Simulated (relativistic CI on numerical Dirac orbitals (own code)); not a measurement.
## What each ingredient does to the levels of Fl XLIII

Base calculation: Dirac-Coulomb-Breit CI, KLI orbitals optimised for each configuration, model QED (radiative potential, 1s self-energy scaled to tabulated hydrogen-like ionisation energies up to Z = 110 and extrapolated), unscaled Slater integrals.

Configurations in the expansion (outside the closed core [Kr] 4d10 4f14): 5s²5p⁶5d⁴, 5s²5p⁶5d³5f, 5s²5p⁵5d⁵, 5s²5p⁶5d³5g, 5s²5p⁶5d³6s, 5s5p⁶5d⁵, 5s²5p⁶5d²5f6s, 5s²5p⁶5d³6p, 5s5p⁶5d⁴5f, 5s²5p⁶5d²6s6p, 5s²5p⁶5d²6s², 5s²5p⁶5d5f6s², 5s²5p⁶5d5g6s², 5s²5p⁶5d6s²6p, 5p⁶5d⁶, 5p⁵5d⁷. Double excitations out of closed p, d and f shells are left out; levels of such configurations are missing from the list, as are those of other unlisted configurations, and high levels can miss mixing partners.

Variants: (1) only the first configuration. Shifts of the energy above 5s²5p⁶5d⁴ ³P0, in cm⁻¹, for the lowest level and the first level of each name with at least 55 % of one term (blank where a level changes its place among those of its configuration and J or its character, or is not in the variant):

```tsv
Level	Base	Δ(1)
5s²5p⁶5d⁴ ³P0	0	0
5s²5p⁶5d⁴ ⁵D0	689547	+40
5s²5p⁶5d⁴ ³H5	717563	+435
5s²5p⁶5d⁴ ¹I6	728637	+463
5s²5p⁶5d⁴ ¹S0	883374	+2692
5s²5p⁶5d⁴ ³G5	1083015	+812
5s²5p⁶5d⁴ ³H6	1086223	+514
5s²5p⁶5d⁴ ³P1	1148669	+2463
5s²5p⁶5d⁴ ¹G4	1153759	+1757
```

At this charge energies of transitions that change n are usually good to better than 1 %, and those within a shell (Δn = 0) to a few per cent.

Ionisation energy from the two ground configurations alone: base 1616.26 eV.

LS names give the leading component of a level, which can be under half, so a name can repeat, a term be missing and a line seem to break the LS rules.

Of two timed runs behind this, the shorter took 0.1 s of wall time and the longer 2 s, on one thread of Intel Xeon Platinum 8488C (Sapphire Rapids). The hosts were shared with other jobs.
